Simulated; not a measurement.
Input (SVWN5/def2-TZVP):

Input:
```yaml
crystal:
  periodic: [false, false, false]
  atoms:
    - {symbol: Sc, position_ang: [-0.00000000, -0.00000000, -0.53788828]}
    - {symbol: F, position_ang: [0.00000000, 0.00000000, 1.25507266]}
basis:
  gaussian:
    orbitals: def2-TZVP
hamiltonian:
  xc: {name: SVWN5}
relax: {f_tol: 0.003, max_steps: 100}
```

End of the output:

```
the calculation of the forces begins
reference -23348.44447035 eV, -858.0395081412 hartree; 15, 15 occupied and 61, 61 virtual orbitals, 604 factors
relax step   4: F+E_penalty+E_count = -23348.44443657 eV  Δ(F+E_penalty+E_count) = -9.900e-6 eV  max|allowed force component| = 2.736e-4 eV/Å  Δτ_max = 0.0004 Å  (21 SCF iters, accepted)
integrals: 0.02 GiB planned
604 factors; their error is unknown
mean field: 0.15 GiB planned
mean field evaluation 128: about -23341.0389 eV, gradient 3.8e1 eV
mean field evaluation 160: about -23344.9895 eV, gradient 1.6e0 eV
mean field -23348.44443657 eV, -858.0395069001 hartree, gradient 4.8e-5 eV, S^2 0.000000; 9 other end points of the search recorded, 0 dependent functions left out
the calculation of the forces begins
reference -23348.44447035 eV, -858.0395081412 hartree; 15, 15 occupied and 61, 61 virtual orbitals, 604 factors
Total energy: -23348.44447035 eV, -858.0395081412 hartree
Atom 0 at     0.000000     0.000000    -0.520358 Å, force     0.000000    -0.000000     0.000274 eV/Å
Atom 1 at    -0.000000    -0.000000     1.237543 Å, force    -0.000000     0.000000    -0.000274 eV/Å
Dipole moment:    -0.000000    -0.000000    -0.427099 e Å
```
